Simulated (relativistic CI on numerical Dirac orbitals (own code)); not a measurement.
# Fl¹³⁺: computed level list

These numbers are calculated, not measured: Dirac-Coulomb-Breit CI, orbitals from a KLI potential per configuration, model QED (radiative potential, 1s self-energy scaled to tabulated hydrogen-like ionisation energies up to Z = 110 and extrapolated), unscaled Slater integrals (own radial code, finite nucleus).

CI space (outside the closed core [Xe] 4f14 5d10): 5f14 6s2 6p6 6d, 5f14 6s2 6p6 7s, 5f14 6s2 6p6 6f, 5f14 6s2 6p5 6d2, 5f14 6s2 6p6 7p, 5f14 6s2 6p6 6g, 5f14 6s2 6p6 5g, 5f14 6s2 6p5 6d 6f, 5f14 6s2 6p6 7d, 5f14 6s2 6p6 8s, 5f14 6s 6p6 6d2, 5f13 6s2 6p6 6d2, 5f14 6s2 6p5 6d 7s, 5f13 6s2 6p6 6d 5g, 5f14 6s2 6p6 8p, 5f14 6s2 6p6 7f, 5f14 6s2 6p5 6d 6g, 5f13 6s2 6p6 6d 7s, 5f14 6s2 6p6 9s, 5f14 6s2 6p5 6d 7p, 5f14 6s 6p6 6d 6f, 5f14 6p6 6d3, 5f14 6p5 6d4. Double excitations out of closed p, d and f shells are left out; levels of such configurations are missing from the list, as are those of other unlisted configurations, and high levels can miss mixing partners. Some configurations lack a partner that the ground configuration has and come out too high, among them 5f14 6s2 6p5 6d 6f, 5f13 6s2 6p6 6d2, 5f14 6s2 6p5 6d 7s, 5f13 6s2 6p6 6d 5g, 5f14 6s2 6p5 6d 6g.

The lowest level is 5f14 6s2 6p6 6d 2D_3/2, with 100 % of that term; Hund's rules for 5f14 6s2 6p6 6d give 2D with J = 3/2, in agreement.

| No. | Configuration | Term | J | E (cm⁻¹) | % | Next component (%) | Landé g |
| --- | --- | --- | --- | --- | --- | --- | --- |
| 1 | 5f14 6s2 6p6 6d | 2D | 3/2 | 0 | 100 |  | 0.798 |
| 2 | 5f14 6s2 6p6 6d | 2D | 5/2 | 53467 | 100 |  | 1.200 |
| 3 | 5f14 6s2 6p6 7s | 2S | 1/2 | 235979 | 99 | 1 5f14 6s2 6p5 6d 7p 2S | 2.000 |
| 4 | 5f14 6s2 6p6 7p | 2P° | 1/2 | 374239 | 98 | 1 5f14 6s2 6p5 6d2 2P° | 0.664 |
| 5 | 6p5 6d2(3F) | 4D° | 3/2 | 443101 | 46 | 23 4F° | 1.003 |
| 6 | 6p5 6d2(3F) | 4D° | 1/2 | 443665 | 87 | 11 2P° | 0.108 |
| 7 | 6p5 6d2(3F) | 4F° | 5/2 | 453985 | 37 | 22 2D° | 1.035 |
| 8 | 6p5 6d2(3F) | 4G° | 7/2 | 460974 | 32 | 32 2G° | 1.028 |
| 9 | 6p5 6d2(3P) | 4P° | 3/2 | 482027 | 29 | 24 2P° | 1.376 |
| 10 | 6p5 6d2(3F) | 4D° | 5/2 | 488302 | 44 | 25 4P° | 1.296 |
| 11 | 6p5 6d2(3P) | 4D° | 7/2 | 499086 | 42 | 35 4F° | 1.278 |
| 12 | 6p5 6d2(3F) | 4G° | 9/2 | 499920 | 69 | 16 2G° | 1.183 |
| 13 | 6p5 6d2(3F) | 4D° | 3/2 | 505961 | 39 | 38 2D° | 1.076 |
| 14 | 6p5 6d2(3P) | 4P° | 5/2 | 506837 | 38 | 38 2F° | 1.207 |
| 15 | 6p5 6d2(1G) | 2H° | 11/2 | 511984 | 55 | 45 4G° | 1.171 |
| 16 | 6p5 6d2(3F) | 2G° | 7/2 | 514722 | 46 | 29 2F° | 1.055 |
| 17 | 6p5 6d2(3P) | 4P° | 1/2 | 521256 | 31 | 30 2S° | 1.605 |
| 18 | 5f14 6s2 6p6 6f | 2F° | 5/2 | 523384 | 42 | 28 5f14 6s2 6p5 6d2 2F° | 0.932 |
| 19 | 6p5 6d2(1D) | 2F° | 7/2 | 527899 | 36 | 31 4D° | 1.169 |
| 20 | 6p5 6d2(3P) | 4D° | 5/2 | 532164 | 37 | 30 2D° | 1.170 |
| 21 | 6p5 6d2(3P) | 2D° | 3/2 | 533519 | 34 | 30 4S° | 1.373 |
| 22 | 5f14 6s2 6p6 7p | 2P° | 3/2 | 534852 | 98 | 1 5f14 6s2 6p5 6d 7s 2P° | 1.334 |
| 23 | 6p5 6d2(1G) | 2G° | 9/2 | 536445 | 57 | 27 4F° | 1.140 |
| 24 | 5f14 6s2 6p6 6f | 2F° | 7/2 | 545195 | 56 | 20 5f14 6s2 6p5 6d2 4D° | 1.193 |
| 25 | 6p5 6d2(3F) | 4G° | 11/2 | 555059 | 55 | 45 2H° | 1.191 |
| 26 | 6p5 6d2(1D) | 2D° | 5/2 | 560475 | 54 | 18 4P° | 1.214 |
| 27 | 6p5 6d2(3P) | 2D° | 3/2 | 565372 | 48 | 23 4F° | 0.866 |
| 28 | 6p5 6d2(1G) | 2G° | 9/2 | 569958 | 51 | 35 4F° | 1.161 |
| 29 | 6p5 6d2(1D) | 2P° | 1/2 | 575434 | 66 | 13 2S° | 1.064 |
| 30 | 6p5 6d2(1D) | 2F° | 7/2 | 579668 | 43 | 29 4D° | 1.217 |
| 31 | 6p5 6d2(3P) | 2P° | 1/2 | 588957 | 63 | 18 2S° | 0.806 |
| 32 | 6p5 6d2(1G) | 2F° | 5/2 | 599665 | 47 | 39 5f14 6s2 6p6 6f 2F° | 0.862 |
| 33 | 6p5 6d2(1S) | 2P° | 3/2 | 609388 | 61 | 22 2D° | 1.274 |
| 34 | 6p5 6d2(3F) | 2F° | 7/2 | 617334 | 34 | 28 2G° | 1.119 |
| 35 | 6p5 6d2(3P) | 2P° | 3/2 | 630384 | 55 | 12 4S° | 1.334 |
| 36 | 6p5 6d2(3F) | 2D° | 5/2 | 631545 | 58 | 14 4D° | 1.177 |
| 37 | 5f14 6s2 6p6 5g | 2G | 7/2 | 672722 | 99 | 1 5f14 6s2 6p5 6d 6f 2G | 0.888 |
| 38 | 5f14 6s2 6p6 5g | 2G | 9/2 | 673867 | 99 |  | 1.110 |
| 39 | 5f14 6s2 6p5 6d 7s | 4P° | 1/2 | 677570 | 90 | 4 4D° | 2.447 |
| 40 | 5f14 6s2 6p5 6d 7s | 4P° | 3/2 | 691566 | 65 | 26 4D° | 1.529 |
| 41 | 5f14 6s2 6p5 6d 7s | 4D° | 5/2 | 702994 | 36 | 33 4F° | 1.188 |
| 42 | 5f14 6s2 6p5 6d 7s | 4F° | 7/2 | 703489 | 52 | 37 2F° | 1.221 |
| 43 | 5f14 6s2 6p5 6d 7s | 2P° | 1/2 | 706382 | 72 | 23 4D° | 0.523 |
| 44 | 5f14 6s2 6p5 6d 7s | 2D° | 3/2 | 714671 | 52 | 19 4F° | 0.865 |
| 45 | 5f14 6s2 6p5 6d 7s | 2F° | 5/2 | 715476 | 54 | 15 2D° | 1.056 |

Energies count from the lowest computed level; ° marks odd parity. Percentages are summed over parent terms; the parents shown are those of the largest component, closed shells are left out there.

The mean weight of the leading LS term, summed over parents, in these 45 levels is 58 %, and that of the leading jj configuration (from the same eigenvectors) 90 %, so jj coupling describes them better and the LS labels are nominal.

At this charge transitions that keep the count of f electrons are usually good to a few per cent. Terms inside the open d or f shell come out 10 to 20 % too wide with unscaled integrals. Levels and lines within the n = 5 or 6 shells can be off by up to 10 % or somewhat more, and those that change n by about 2 %, since core polarisation is missing. Levels that differ in their count of f electrons can be misplaced by several ten thousand cm⁻¹, since the correlation energy of f electrons is missing or only estimated; rates across such gaps can be off by orders of magnitude.

LS names give the leading component of a level, which can be under half, so a name can repeat, a term be missing and a line seem to break the LS rules.

Time and hardware: the run behind this took 5.8 s of wall time on one thread of Arm Neoverse N1. The host was shared, so the time is rough.
